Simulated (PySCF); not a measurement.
Compound: C5H11OSi (doublet state).
Z-matrix (Å and degrees, GFN2-xTB geometry), rows numbered from 1:
```
C 
Si  1  1.8345
C   2  1.9162  1  112.22
C   3  1.5264  2  109.92  1   161.31
O   4  1.4080  3  113.91  2   -57.57
C   5  1.4080  4  114.39  3    71.88
C   6  1.5265  5  113.88  4   -72.01
H   1  1.0757  2  123.07  3   -55.68
H   1  1.0737  2  122.29  3   124.39
H   2  1.4724  1  112.23  3  -124.18
H   3  1.0888  2  112.03  1   -77.43
H   3  1.0898  2  109.70  1    41.88
H   4  1.1021  3  109.71  2    65.81
H   4  1.0950  3  110.32  2  -175.02
H   6  1.1023  5  109.70  4    51.36
H   6  1.0951  5  104.77  4   167.38
H   7  1.0889  2  112.02  1    77.38
H   7  1.0900  2  109.74  1   -41.96
```

The hyperfine couplings belong to this conformer and change with its torsions.

The species is `[CH2][SiH]1CCOCC1` [radical].

Computed with PySCF, UKS B3LYP, pcH-1 on C H O Si, non-relativistic, mean-field spin-orbit, GIAO. The structure is a single GFN2-xTB conformer in the gas phase; no vibrational or solvent corrections. A GFN2-xTB geometry isn't a minimum of the functional, and hyperfine couplings can be far from their values at a DFT geometry. Stability of the SCF solution: not tested.

The largest Mulliken spin population is on C1 (+1.04). The angles at C1 add up to 360.0°, so it is planar; its axial dipolar tensor and the negative couplings of its protons fit spin in a p orbital normal to that plane.

(1) Find Q in a(H) = Q·ρ(C) for the protons on the planar carbons that carry spin.

## Answers

(1) 
```json
{"H": "H8", "C": "C1", "ρ(C)": "+1.041", "a(H) (G)": "-20.38", "a/ρ (G)": "-19.6"}
{"H": "H9", "C": "C1", "ρ(C)": "+1.041", "a(H) (G)": "-20.54", "a/ρ (G)": "-19.7"}
```

These protons share one ρ (within 0.01), so their mean ratio, Q = -19.7 G, is no test of linearity. In every row coupling and population have opposite signs.

Couplings in gauss use g_iso = 2.0025.

On one thread, Arm Neoverse V1 (aarch64), on a shared host, this took 1.8 min wall (with the writing of density and orbital grids) and 0.97 GiB of memory at its peak.
